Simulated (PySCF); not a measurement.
Isomers of C9H9NS. Method: PBE0-D3(BJ)/def2-SVP geometry optimisation, gas phase (PySCF 2.14.0). One conformer each; no zero-point energy, no entropy. No frequencies were run at this level. Point groups hold within 0.08 Å.

**Question.** Order them by energy at this level, lowest first, and give relative energies in kcal/mol.
A. `[CH3:1][CH2:2][c:3]1[cH:4][cH:5][c:6]2[s:7][cH:8][n:9][c:10]2[cH:11]1` with C1–C2–C3–C4 -87°
B. `[CH3:1][CH2:2][c:3]1[cH:4][c:5]2[cH:6][cH:7][s:8][c:9]2[cH:10][n:11]1` with C1–C2–C3–C4 -118°
C. 2,5-dimethylbenzothiazole (`Cc1ccc2sc(C)nc2c1`)
D. `[CH3:1][S:2][c:3]1[cH:4][c:5]([CH3:6])[cH:7][c:8]([C:9]#[N:10])[cH:11]1` with C1–S2–C3–C4 1°
E. `[CH:1]#[C:2][C@@:3]([CH:4]=[CH2:5])([CH2:6][CH3:7])[C:8](=[S:9])[C:10]#[N:11]` with C2–C3–C4–C5 -142°, C2–C3–C6–C7 -174°, C2–C3–C8–S9 -109°
F. `[CH3:1][CH2:2][c:3]1[cH:4][s:5][c:6]2[cH:7][n:8][cH:9][cH:10][c:11]12` with C1–C2–C3–C4 -102°

**Answer.** C (0.0), A (6.4), B (10.6), F (11.7), D (28.0), E (121.2).

As drawn, the lowest has an aromatic ring, which the highest lacks; the highest has a C≡N group, a C≡C bond and a C=S bond, which the lowest lacks. Neighbours under 2.5 kcal/mol apart (CCc1cc2ccsc2cn1 and CCc1csc2cnccc12) can change places with a better method, another conformer or zero-point energy.

```json
{"SMILES": "Cc1ccc2sc(C)nc2c1", "E (Eh)": "-800.34076", "E rel (kcal/mol)": "0.0", "dipole (D)": "0.76", "point group": "near Cs", "A, B, C (MHz)": "2536, 638.5, 513.4"}
{"SMILES": "CCc1ccc2scnc2c1", "E (Eh)": "-800.33063", "E rel (kcal/mol)": "6.4", "dipole (D)": "1.34", "point group": "C1", "A, B, C (MHz)": "2593, 588.2, 502.3"}
{"SMILES": "CCc1cc2ccsc2cn1", "E (Eh)": "-800.32380", "E rel (kcal/mol)": "10.6", "dipole (D)": "2.26", "point group": "C1", "A, B, C (MHz)": "2762, 581.3, 497.8"}
{"SMILES": "CCc1csc2cnccc12", "E (Eh)": "-800.32206", "E rel (kcal/mol)": "11.7", "dipole (D)": "3.08", "point group": "C1", "A, B, C (MHz)": "1385, 932.6, 584.2"}
{"SMILES": "CSc1cc(C)cc(C#N)c1", "E (Eh)": "-800.29617", "E rel (kcal/mol)": "28.0", "dipole (D)": "6.10", "point group": "–", "A, B, C (MHz)": "1365, 655.5, 445.4"}
{"SMILES": "C#C[C@@](C=C)(CC)C(=S)C#N", "E (Eh)": "-800.14763", "E rel (kcal/mol)": "121.2", "dipole (D)": "3.50", "point group": "C1", "A, B, C (MHz)": "1013, 912.0, 803.2"}
```

Time and hardware: 6 timed runs behind this (PBE0-D3(BJ)/def2-SVP geometry optimisation; inputs of 20 atoms) needed 65 s to 11 min of wall time each (median 2.6 min), on 1 to 2 threads of AMD EPYC 7R43 or Intel Xeon 6975P-C (where recorded). Some hosts were shared with other jobs.
